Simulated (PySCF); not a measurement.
**Mayer bond orders and bond lengths**

Species: [Pt(CN)(CO)3]-, C4NO3Pt (charge -1 and singlet state).
Structure used (PBE0-D3(BJ)/def2-SVP), in Å, numbered top down from 1:
```
atom  x, y, z in Å
Pt1   -0.0098   -0.0099   -0.1873
C2     0.2867   -0.0086    1.9032
N3     0.4485   -0.0084    3.0591
C4     1.7800   -0.0069   -0.9252
O5     2.8393   -0.0018   -1.3782
C6    -1.0045    1.6169   -0.5206
O7    -1.5979    2.5815   -0.7300
C8    -1.0081   -1.6336   -0.5191
O9    -1.6016   -2.5986   -0.7276
```

Bond orders from the PBE0/pcSseg-1 (def2-TZVP on Pt) density (PySCF). Isolated species at its PBE0-D3(BJ)/def2-SVP geometry, gas phase. Atoms past krypton carry effective core potentials; spin–orbit coupling is left out. The pcSseg-1 basis has no diffuse functions, a weakness for an anion.

Problem. Give the Mayer order of every bond, beside its length.

Solution. 
```csv
bond,length (Å),Mayer order
Pt1–C2,2.111,0.588
Pt1–C4,1.936,1.017
Pt1–C6,1.936,1.016
Pt1–C8,1.935,1.019
C2–N3,1.167,2.919
C4–O5,1.152,2.142
C6–O7,1.152,2.143
C8–O9,1.152,2.142
```

By pair of heavy elements: C–Pt: lowest Pt1–C2 (0.588, 2.111 Å), highest Pt1–C8, Pt1–C4 and Pt1–C6 (1.019, 1.935 Å). C–O: all 3 within 0.02 of one another (2.142 to 2.143). Bonds named together lie within 0.004.

Problem. Sum the orders of all bonds at each heavy atom with more than one neighbour.

Solution. Pt1 3.640, C2 3.507, C4 3.159, C6 3.159, C8 3.161. Orders between atoms that aren't bonded are not in these sums.

For a closed shell the Mayer order of atoms A and B is Σ (PS)μν (PS)νμ over the basis functions μ on A and ν on B, with P the density and S the overlap matrix.

Run time: the PBE0/pcSseg-1 Pt:def2-TZVP NMR shielding run behind this (9 atoms in its input) took 93 s (wall time) on one thread of Intel Xeon at 2.5 GHz, with a peak memory of 1.1 GiB. The host was shared with other jobs, which can slow a run.
